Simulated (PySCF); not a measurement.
Dipole moment and polarisability of CF3CH(OH)CH3

CF3CH(OH)CH3, C3H5F3O.
Geometry (GFN2-xTB, Å), atoms numbered from 1 in this order:
```
atom  x, y, z in Å
C1     1.121   -0.860    0.010
C2     0.151    0.235   -0.416
O3     0.715    1.482   -0.130
C4    -1.183    0.071    0.329
F5    -1.804   -1.068   -0.005
F6    -2.028    1.075    0.021
F7    -1.055    0.075    1.658
H8     0.697   -1.839   -0.194
H9     2.050   -0.742   -0.539
H10    1.330   -0.764    1.072
H11   -0.091    0.141   -1.489
H12    0.096    2.192   -0.343
```

Level: CAM-B3LYP/def2-SVPD (PySCF), static field, nuclei fixed, core orbitals frozen in the response. The polarisability tensor in these axes (au):

```
x   46.58 -1.29 -0.14
y   -1.29 46.93 -0.28
z   -0.14 -0.28 41.99
```

Problem. Give the principal values, the mean and the anisotropy Δα = √{½[(α1 − α2)² + (α2 − α3)² + (α1 − α3)²]}.

Solution. Principal values 41.97, 45.48 and 48.06 au; mean 45.17 au = 6.69 Å³ = 7.45 × 10⁻⁴⁰ C²·m²/J; Δα = 5.30 au (12 % of the mean).

Problem. What is the dipole moment, and where does it point?

Solution. (0.76, -0.11, -1.51) D, 1.70 D in size, pointing from the negative to the positive side. Measured along this direction, the outermost atoms are F7 at the negative end and H9 at the positive end.

Problem. What molar refraction does this α imply?

Solution. Lorentz–Lorenz: R = (4π/3)N_A α = 2.5225 cm³/(mol·Å³) × 6.69 Å³ = 16.9 cm³/mol, in the limit of long wavelengths.

Problem. What are the principal values of the traceless quadrupole moment, Θ = ½Σq(3rr − r²1), about the centre of nuclear charge?

Solution. -6.63, 0.99, 5.64 D·Å. The values depend on the origin, since the dipole doesn't vanish. The electronic extent ⟨r²⟩ about the same centre is 671 bohr², a root-mean-square distance of 1.80 Å for the 58 electrons.

Problem. How large is μ²/3kT at 350 K beside α?

Solution. In Gaussian units μ²/3kT = 19.91 Å³ against 6.69 Å³, a ratio of 2.97; the Debye molar polarisation (4π/3)N_A(α + μ²/3kT) is 67.1 cm³/mol, leaving out the vibrational part.

Problem. Refractivity n − 1 of an ideal gas of it at 273.15 K and 1 atm, from the electronic α?

Solution. N = p/kT = 2.6868 × 10¹⁹ cm⁻³, so n − 1 = 2π × N × 6.69 × 10⁻²⁴ cm³ = 1130 × 10⁻⁶ at long wavelengths.

One conformer (not necessarily the lowest) at the GFN2-xTB geometry, without solvent, vibrations or thermal averaging.

The TDDFT CAM-B3LYP/def2-SVPD run behind this (12 atoms in its input) took 32 s of wall time on one thread (processor not recorded).
